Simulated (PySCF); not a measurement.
The numbers below are computed, except where a source is named.
# Ge2H3F2

Ge2H3F2 is a small molecule (built as: Ge site whose three back bonds go to GeH3, F, F), neutral, doublet. The structure, one conformer, was relaxed in the gas phase by PBE0-D3(BJ)/def2-SVP. No frequency run checks that it is a minimum.

SMILES: [F][Ge]([F])[GeH3]

Coordinates in Å:
```
Ge1     0.431    1.236    0.758
Ge2    -0.005   -0.639   -0.834
F3     -1.140    1.840    1.230
F4      0.986    0.482    2.235
H5     -0.915   -1.662   -0.138
H6     -0.680   -0.039   -2.075
H7      1.354   -1.254   -1.198
```

EPR values by unrestricted B3LYP, IGLO-III on F, def2-TZVP-core on Ge, pcH-1 on H (-core: s and p functions uncontracted, three tight s functions added).

**Question.** Predict g and the largest hyperfine couplings. Where does the spin sit?

**Answer.** g = 1.9891, 2.0044, 2.0049. The spin sits on Ge1 (63 %, bonded to 2 F + 1 Ge) by Mulliken populations.
| atom | isotope | isotropic (MHz) | dipolar, principal values (MHz) |
| --- | --- | --- | --- |
| F3 | 19F | 113.5 | -135.7, -122.7, 258.4 |
| F4 | 19F | 112.4 | -135.3, -122.3, 257.6 |
| Ge1 | 73Ge | -271.1 | -48.1, 23.0, 25.1 |
| Ge2 | 73Ge | -84.6 | -27.6, 13.4, 14.2 |
| H5 | 1H | 67.1 | -3.8, 1.3, 2.5 |
| H6 | 1H | 7.6 | -3.8, 0.2, 3.7 |

**Question.** How do the isotropic couplings move with BHandHLYP?

**Answer.** F3 113.5 to 140.3 MHz, F4 112.4 to 139.0 MHz, Ge1 -271.1 to -285.0 MHz, Ge2 -84.6 to -84.1 MHz.

Hyperfine couplings lack scalar relativity, which matters from Cu on.

The 2 runs behind this took 11 min in all, one thread each of Arm Neoverse N1 on a shared host, launched as `OMP_NUM_THREADS=1 python cluster_run.py task.json out`.
